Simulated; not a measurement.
Stepwise reaction of `FC(F)(F)O[SiH](OC(F)(F)F)OC(F)(F)F` with hydrogen, as a gas-phase model of exchange steps in deposition or etching. ΔE in kJ/mol.

Calculated with an electronic-structure code (gas phase, PBE0-D4/def2-TZVP geometries, no zero-point term in ΔE). CCSD(T)/CBS adds triple-zeta CCSD(T) − MP2 to the extrapolated MP2 energy (def2 sets, frozen cores). This one scheme is used for every species. DFT in def2-TZVPP. B3LYP here is the variant with VWN-RPA as its local correlation; programs differ in this. Each species was taken in one conformer, which may not be the lowest.

```
step                                                                              reaction  PBE-D4  B3LYP-D4  ωB97M-V  CCSD(T)/CBS
   1  `FC(F)(F)O[SiH](OC(F)(F)F)OC(F)(F)F` + H₂ → `FC(F)(F)O[SiH2]OC(F)(F)F` + `OC(F)(F)F`    67.5      76.6     76.3         77.8
   2                     `FC(F)(F)O[SiH2]OC(F)(F)F` + H₂ → `FC(F)(F)O[SiH3]` + `OC(F)(F)F`    71.0      80.3     79.6         79.6
```

**Question.** Give the row of step 3, `FC(F)(F)O[SiH3]` + H₂ → SiH₄ + `OC(F)(F)F`. (Estimate.)

**Answer.** The program gave:
```
step                                     reaction  PBE-D4  B3LYP-D4  ωB97M-V  CCSD(T)/CBS
   3  `FC(F)(F)O[SiH3]` + H₂ → SiH₄ + `OC(F)(F)F`    52.9      63.0     61.8         64.0
```

**Question.** By hand: ΔE of the 3 steps together at CCSD(T)/CBS.

**Answer.** (77.8) + (79.6) + (64.0) = 221.4 kJ/mol, or 73.8 kJ/mol a step.

In ΔE step 3 is the lowest and step 2 the highest. All are uphill at CCSD(T)/CBS. PBE-D4 differs from CCSD(T)/CBS by -11.1 to -8.6 kJ/mol a step. Isolated molecules leave out the surface, adducts and barriers. Largest T1 diagnostic: 0.012.

Wall-clock times of runs on species here (2 to 17 atoms): PBE-D4/def2-TZVPP single point (6 runs), 0.1 to 2.4 s each on 2 to 10 threads, plus one NVIDIA H100 GPU for 2 of the runs; PBE0-D4/def2-TZVP vibrational analysis (5 runs), 0.15 s to 2.3 min each on 2 to 4 threads, plus one NVIDIA H100 GPU for one of the runs. They ran on AMD EPYC 7R13 or Arm Neoverse V1 (where recorded). Some hosts and some GPUs were shared, so the times are rough. The program was a development build.
